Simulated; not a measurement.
Neutral francium, 87 electrons, occupied as [Rn] 7s(up 0.625, down 0.375) (fractional occupations, a model configuration).

Calculated with a radial shooting solver on a logarithmic mesh with Libxc functionals: non-relativistic Kohn-Sham, PBE, spin-polarised, spherical densities, point nucleus; relativity is left out, which matters for an element this heavy.

Energy parts (hartree):
part                       energy
total                 -22479.6793
kinetic                22474.8277
electron-nucleus      -53393.9052
Hartree                 8837.5986
exchange-correlation    -398.2004

Orbitals (lengths in bohr, moments of r in powers of bohr):
orbital	occ.	eigenvalue (hartree)	<r>
1s up	1	-3285.346	0.01739
1s down	1	-3285.346	0.01739
2s up	1	-562.0053	0.07294
2s down	1	-562.0053	0.07294
2p up	3	-542.5360	0.06155
2p down	3	-542.5359	0.06155
3s up	1	-138.0205	0.1825
3s down	1	-138.0205	0.1825
3p up	3	-128.6264	0.1733
3p down	3	-128.6264	0.1733
3d up	5	-111.0855	0.1506
3d down	5	-111.0855	0.1506
4s up	1	-32.90939	0.3940
4s down	1	-32.90937	0.3940
4p up	3	-28.67639	0.3949
4p down	3	-28.67637	0.3949
4d up	5	-20.81973	0.3944
4d down	5	-20.81971	0.3944
4f up	7	-10.03957	0.3897
4f down	7	-10.03955	0.3897
5s up	1	-6.51577	0.8397
5s down	1	-6.51572	0.8397
5p up	3	-4.97599	0.8851
5p down	3	-4.97593	0.8851
5d up	5	-2.35927	1.021
5d down	5	-2.35918	1.021
6s up	1	-0.83616	1.985
6s down	1	-0.83578	1.984
6p up	3	-0.46300	2.310
6p down	3	-0.46234	2.308
7s up	0.625	-0.07339	6.166
7s down	0.375	-0.06967	6.137

The highest occupied level is 7s down at -1.896 eV. Spin moment in Bohr magnetons: 0.25. The spin density at the nucleus is 0.9292 e/bohr^3 (1s 0.0023, 2s 0.0006, 3s 0.0003, 4s -0.0004, 5s -0.0010, 6s -0.0296, 7s 0.9570). Summed over all electrons, <r^2> = 113.0 bohr^2, which gives a Langevin (diamagnetic) susceptibility term of -89.5 x 10^-6 cm^3/mol.

Run time: the run behind this took 0.33 s (wall time) on one thread (processor not recorded).
